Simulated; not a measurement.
Results of a calculation; reference values are marked as such.
All-electron atom: He II in 1s0.75 2p0.25 (fractional occupations, a model configuration). Code: a radial shooting solver on a logarithmic mesh with Libxc functionals. Model: scalar-relativistic Kohn-Sham, PW91, spin-polarised, spherical densities, finite nucleus; open shells are filled with parallel spins first; Gaussian nuclear charge, rms radius 1.6755 fm.

Radial electron density D(r) = 4 pi r^2 rho(r):

r (bohr)  D(r) (e/bohr)
0.03035         0.02095
0.03677         0.02997
0.04491         0.04324
0.05441         0.06106
0.06593         0.08552
0.07989          0.1186
0.09758          0.1645
0.1182           0.2219
0.1433           0.2940
0.1736           0.3811
0.2103           0.4811
0.2569           0.5926
0.3113           0.6958
0.3771           0.7794
0.457            0.8251
0.5582           0.8147
0.6763           0.7413
0.8195           0.6141
0.9929           0.4585
1.203            0.3091
1.469            0.1912
1.78             0.1247
2.157           0.09413
2.614           0.08028
3.193           0.06634
3.869           0.04776
4.687           0.02817
5.68            0.01324
6.882          0.004659
8.405         0.0009448
10.18         0.0001194

D(r) has 1 maximum, at r = 0.491 bohr.

Time and hardware: the calculation behind this needed 0.1 s of wall time on one thread (processor not recorded).
